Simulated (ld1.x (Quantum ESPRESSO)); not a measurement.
## Varying the PAW potential for neptunium

Base potential:

neptunium, PAW, made with ld1.x (Quantum ESPRESSO) 7.5 (PBE, fully relativistic). Core [Xe] 4f14 5d10, reference 5f4 6s2 6p6 6d2 7s1 7p0. Waves: 6s (bound): rcut 2.10, rcutus 2.25 bohr; 7s (bound): rcut 2.10, rcutus 2.25 bohr; 6p (bound): rcut 2.30, rcutus 2.60 bohr; 7p (bound, empty): rcut 2.30, rcutus 2.60 bohr; 6d (bound): rcut 3.65, rcutus 3.95 bohr; 6d channel at 0.3 Ry: rcut 3.65, rcutus 3.95 bohr; 5f (bound): rcut 1.50, rcutus 1.75 bohr; 5f channel at 0.45 Ry: rcut 1.50, rcutus 1.75 bohr. Local part: all-electron potential smoothed inside 2.45 bohr (lloc = -1). Core correction: a·sin(br)/r model core, default radius (ld1.x builds one for every PAW set, though the input has nlcc=.false.). Augmentation charge: PSQ, radius 1.15 bohr.

Open shells are filled in proportion to 2j + 1 (rel_dist='average').

All-electron outer shells of the reference configuration (PBE, scalar-relativistic, ld1.x):

```csv
shell,level (eV),outermost node (bohr),outermost maximum (bohr)
5p,-216.58,0.40,0.69
5d,-103.85,0.42,0.78
6s,-49.11,0.76,1.32
6p,-23.22,0.87,1.58
7s,-3.99,1.71,3.46
5f,-3.48,0.43,1.02
6d,-1.82,1.05,2.41
7p,-1.03,2.19,5.10
```

Cutoffs, loose and tight: the cutoffs (Ry, on a coarse ladder) from which the occupation-weighted sum of valence levels, in a spherical-Bessel basis at the reference potential, stays within 10 and 1 mRy of its value at 400 Ry. They do not see the model core or the augmentation charge, which bear on the density cutoff. Test errors are all-electron minus pseudo excitation energies from the reference, over the configurations 5f4 6s2 6p6 6d1 7s2 7p0; 5f4 6s2 6p6 6d1 7s1 7p0; 5f4 6s2 6p6 6d1 7s0 7p0; 5f4 6s2 6p6 6d2 7s0 7p0; 5f4 6s2 6p5 6d1 7s2 7p0; 5f3 6s2 6p6 6d2 7s2 7p0; 5f4 6s2 6p6 6d1.5 7s1.5 7p0. A dash means not determined; rows that change the core or the reference have their own tests.

Cutoffs are not given where the Bessel-basis levels miss the radial ones by over 6 mRy, ghosts where they miss by over 20 mRy; a channel whose overlap is not positive is not tested.

The default core radius of the base comes out at 1.08 bohr.

```csv
change,outcome,bound ghosts,largest test error (meV)
base,generated,not determined,-25
core correction a·sin(br)/r model core inside 0.68 bohr,generated,not determined,+21
core correction a·sin(br)/r model core inside 0.92 bohr,generated,not determined,+20
core correction a·sin(br)/r model core inside 1.02 bohr,generated,not determined,+18
core correction a·sin(br)/r model core inside 1.24 bohr,generated,not determined,+14
core correction a·sin(br)/r model core inside 1.38 bohr,generated,not determined,+14
core correction a·sin(br)/r model core inside 1.56 bohr,generated,not determined,+13
core correction a·sin(br)/r model core inside 1.90 bohr,generated,not determined,-19
core correction a·sin(br)/r model core inside 2.10 bohr,generated,not determined,-22
```

(1) What comes out with this change to the base: core correction a·sin(br)/r model core inside 1.74 bohr?

Answers

(1) outcome: generated; bound ghosts: not determined; largest test error (meV): -14.

Timing: 8 timed runs behind this took 5.2 to 7.8 s of wall time each (median 5.2 s), on one thread (processor not recorded).
